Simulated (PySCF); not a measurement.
Identify the unknown among the candidates.

All candidates are C4H11As.

| technique | computed result |
| --- | --- |
| Triplet | lowest triplet excitation (Tamm–Dancoff): 5.19 eV [TDA CAM-B3LYP/def2-SVPD] |
| Couplings | largest of the computed one-bond spin–spin couplings (means over like bonds): 13C–1H +132.9 (×9), 13C–13C +36.0 (×3) Hz [B3LYP/pcJ-1 (pcSseg-1 on As), spin–dipole term left out] |
| Polarisability | 83.1 au [CAM-B3LYP/def2-SVPD] |
| 1H NMR | chemical shifts (computed TMS as zero) by class: 3.22 (2 H), 1.28 (9 H) ppm [GIAO PBE0/pcSseg-1] |
| XPS | C1s 290.5 (×3), C1s 290.5 eV [ΔSCF SCAN, pcX-2 on the ionised atom, pcseg-1 elsewhere, spin-free X2C] |
| Dipole | 1.08 D [CAM-B3LYP/def2-SVPD] |
| Rotational structure | rotational constants A, B, C: 4.386, 1.974, 1.971 GHz [PBE0-D3(BJ)/def2-SVP] |
| Valence photoelectron | vertical ionisation energy: 9.13 eV [ΔSCF CAM-B3LYP/def2-SVPD] |
| UV, first state | lowest singlet excitation: 6.19 eV (200 nm, f = 0.051) [TDDFT CAM-B3LYP/def2-SVPD] |
| 13C NMR | chemical shifts (computed TMS as zero) by class: 34.2 (3 C), 32.9 (1 C) ppm [GIAO PBE0/pcSseg-1] |

Electronic properties: PySCF, gas phase, density fitting. Levels stand in brackets. Isolated species at its PBE0-D3(BJ)/def2-SVP geometry, gas phase. The calculation (core ionisation apart) is non-relativistic and has no spin–orbit coupling, an omission that weighs most on arsenic. NMR classes are plain means over equivalent atoms (diastereotopic ones count apart unless rotation or inversion swaps them), as if these changed places fast.

**Question.** Which candidate is it?
A. `CCC[AsH]C`
B. `CC(C)(C)[AsH2]`
C. `CC[As](C)C`

**Answer.** B. It is `CC(C)(C)[AsH2]`. Numbering: `[CH3:1][C:2]([CH3:3])([CH3:4])[AsH2:5]`. 4 carbons fall into 2 classes; from least to most shielded: methyl carbon [C1/C3/C4] (34.2 ppm, 3 C, up to 8.6 ppm apart in this geometry), sp3 carbon without hydrogen [C2] (32.9 ppm). Hydrogen classes from least to most shielded: 2 H on an arsenic bonded to C and 2 H, As5 (3.22 ppm), 9 H on 3 methyl carbons, C1/C3/C4 (1.28 ppm, a mean of values up to 0.6 ppm apart in this geometry). The couplings run between: +132.9 Hz, methyl carbon [C1] and its hydrogen (with 8 like pairs); +36.0 Hz, methyl carbon [C1] and sp3 carbon without hydrogen [C2] (with 2 like pairs). The core levels belong to: C1s 290.5 eV, methyl carbon [C1/C3/C4]; C1s 290.5 eV, sp3 carbon without hydrogen [C2]. One atom of each topological class was ionised and stands for its class. No core level of As was computed. The first electron is taken from the HOMO, whose largest Löwdin shares are 0.60 on the arsenic bonded to C and 2 H, 0.14 on the sp3 carbon without hydrogen, 0.07 on a methyl carbon and 0.06 on a hydrogen on arsenic. By its constants the optimised geometry is a nearly prolate symmetric top. NMR values of atoms bound to As lack the spin–orbit term that these neighbours bring.

The others, at the same levels:
- `CC[As](C)C` fails: it has 3 carbon classes against 2; its computed 13C shifts are 29.1 (1 C), 14.1 (2 C), 12.3 (1 C) ppm, core binding energies are C1s 290.1 (×2), C1s 290.1, C1s 290.5 eV and 1H shifts are 1.11 (3 H), 1.11 (2 H), 0.78 (6 H) ppm.
- `CCC[AsH]C` fails: its computed core binding energies are C1s 290.2, C1s 290.3, C1s 290.5, C1s 290.5 eV, rotational constant A is 7.111 GHz (against 4.386 GHz) and smallest rotational constant is 1.452 GHz (against 1.971 GHz).

Each candidate is one conformer, not necessarily the lowest. The conformers computed, where there is a choice (atom-mapped SMILES and torsion angles):
- `[CH3:1][C:2]([CH3:3])([CH3:4])[AsH2:5]`: H–As5–C2–C1 -44°, H–As5–C2–C1 49°
- `[CH3:1][CH2:2][CH2:3][AsH:4][CH3:5]`: C1–C2–C3–As4 64°, C2–C3–As4–C5 179°

Run times: 9 timed runs behind this (inputs of 16 atoms) took 20 to 83 s of wall time each (median 34 s), on one thread of Arm Neoverse V1 (where recorded). For example: PBE0/pcSseg-1 NMR shielding (2 runs), 20 to 33 s each; PBE0-D3(BJ)/def2-SVP geometry optimisation (2 runs), 38 to 42 s each; TDDFT CAM-B3LYP/def2-SVPD, 83 s. This isn't a like-for-like benchmark. Some hosts were shared, so the times are rough.
